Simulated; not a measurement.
## Ligand exchange through a proton shuttle

Start structure (CH$_{10}$FNSi, closed shell), relaxed at PBE0-D4/def2-TZVP:

| atom | x (Å) | y (Å) | z (Å) |
| --- | --- | --- | --- |
| Si1 | -1.3673 | -0.6945 | 0.3762 |
| C2 | -1.0890 | 0.4000 | 1.8564 |
| H3 | -0.2316 | -1.6453 | 0.1841 |
| H4 | -2.6026 | -1.5158 | 0.5082 |
| H5 | -1.4865 | 0.0982 | -0.8802 |
| H6 | 1.6460 | 0.9423 | -0.5711 |
| F7 | 1.5912 | 1.5177 | 0.2068 |
| H8 | 2.5996 | -0.3630 | -2.0885 |
| N9 | 1.6666 | -0.0662 | -1.8300 |
| H10 | -0.1779 | 0.9831 | 1.7060 |
| H11 | -0.9847 | -0.1958 | 2.7659 |
| H12 | -1.9282 | 1.0859 | 1.9914 |
| H13 | 1.1332 | -0.8907 | -1.5780 |
| H14 | 1.2311 | 0.3440 | -2.6471 |

The step: CH₆Si ([CH3][SiH3]) + NH₃ + HF → SiH₃F ([F][SiH3]) + CH₄ + NH₃; bonds formed: Si1–F7, C2–H8, H6–N9; bonds broken: Si1–C2, H6–F7, H8–N9. Basis: def2-TZVPP and def2-QZVPP; cores frozen in the correlated methods. Extrapolation: Hartree–Fock as exp(−7.88 √X), correlation as X^−2.97. Energies below are by CCSD(T) at an estimated basis limit (MP2 extrapolated from triple and quadruple zeta, plus CCSD(T) − MP2 in triple zeta).

What are the electronic barrier and the energy of the step, from the start structure to the end structure? (Judge from chemistry; the value comes from the calculation.)

The calculation gives: Barrier 1.821 eV; step energy -0.909 eV (downhill); reverse barrier, their difference, 2.730 eV. Barrier and step energy count from the start structure, the reverse barrier from the end structure.

The saddle point: One imaginary mode of 1025i cm⁻¹.
```
  pair  start (Å)  saddle (Å)  end (Å)
Si1–F7       3.70        1.73     1.61
 C2–H8       5.45        1.45     1.09
 H6–N9       1.61        1.02     1.01
Si1–C2       1.86        2.09     4.31
 H6–F7       0.97        2.04     2.90
 H8–N9       1.01        1.27     3.48
```

Zero-point energy (harmonic, PBE0-D4): ZPE is 3.011 eV at the start and 2.986 eV at the saddle, so the barrier goes from 1.821 to 1.796 eV.

T1 diagnostic: at most 0.011.

Labels in which every atom is bracketed show which atoms are joined, not bond orders.

For scale, one of the runs: CCSD(T)/def2-TZVPP, 275 basis functions, launched by `dft run in.yaml --threads 8 --pin off --events-out ev --progress --plain --max-ram 19148MiB`. The run took 65 s on 8 CPU threads of an Intel Xeon Platinum 8375C (shared host), with 7.6 GiB of host memory at its peak.
